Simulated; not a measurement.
Input (MP2/def2-TZVP):

Input:
```yaml
crystal:
  periodic: [false, false, false]
  atoms:
    - {symbol: Ag, position_ang: [-0.00000000, -0.00000000, -0.63988361]}
    - {symbol: C, position_ang: [0.00000000, 0.00000000, 1.51185450]}
    - {symbol: O, position_ang: [0.00000000, 0.00000000, 2.62542533]}
basis:
  gaussian:
    orbitals: def2-TZVP
total_charge: 1
magnetization: {spin_polarized: false}
correlation: {method: mp2, electrons: outside_noble_gas}
relax: {f_tol: 0.003, max_steps: 100}
```

End of the output:

```
842 factors; integrals over basis functions are off by at most 4.3e-4 eV
mean field: 0.20 GiB planned
mean field evaluation 64: about -7038.9449 eV, gradient 4.1e0 eV
mean field -7038.99926563 eV, -258.6784518070 hartree, gradient 2.2e-6 eV, S^2 0.000000; 1 other end points of the search recorded, 0 dependent functions left out
6 core orbitals not correlated
reference -7038.99926563 eV, -258.6784518070 hartree; 10, 10 occupied and 86, 86 virtual orbitals, 842 factors
densities: 0.19 GiB planned
second order -17.45257674 eV of doubles, -0.00000000 eV of singles
the calculation of the forces begins
Total energy: -7056.45184237 eV, -259.3198221722 hartree
Atom 0 at     0.000000     0.000000    -0.635218 Å, force     0.000000     0.000000    -0.000051 eV/Å
Atom 1 at    -0.000000    -0.000000     1.502380 Å, force     0.000000    -0.000000     0.000042 eV/Å
Atom 2 at    -0.000000     0.000000     2.630235 Å, force    -0.000000     0.000000     0.000009 eV/Å
Dipole moment:    -0.000000     0.000000    -0.212310 e Å
Checks for a lower state left out: cluster_reference
```
